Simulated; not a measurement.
Candidate structures and what became of them. [WO2F]+. Multiplicity 1 throughout.

Calculation: PBE0-D3(BJ)/def2-TZVP with def2 ECPs, restricted.

```tsv
	start	first stationary point	final structure	point group	ΔE (kcal/mol)
A	pyramidal, angles summing to 284°	minimum	same bonds, pyramidal, angles summing to 315°	Cs	0.0
B	T-shaped, trans F/O	minimum	same bonds, pyramidal, angles summing to 315°	Cs	0.0
C	trigonal planar	minimum	same bonds, pyramidal, angles summing to 315°	Cs	0.0
D	T-shaped, trans O/O	first-order saddle (C2v; trigonal planar; against the end: sorted bond angles differing by up to 20°)	same bonds, pyramidal, angles summing to 315°	Cs	0.0
```

A symmetric start tends to keep its symmetry and may stop on a saddle point; such points were followed down their imaginary modes. ΔE is the electronic energy of the final structure above the lowest one found. Bonds are judged by distance (1.2 times the sum of covalent radii, 1.32 for bridging hydrogen, 1.5 where pieces are held stiffly; atoms across a flat four-ring of two O, N, S or halogen bridges, and doubly bridged s-block atoms, are not joined). An optimiser finds the nearest stationary point, so a lower structure may exist.
Spin–orbit coupling is left out, which matters for heavy atoms.
B, C: The run left the plane of its flat start without a push: numerical noise or an electronic solution of lower symmetry broke it.
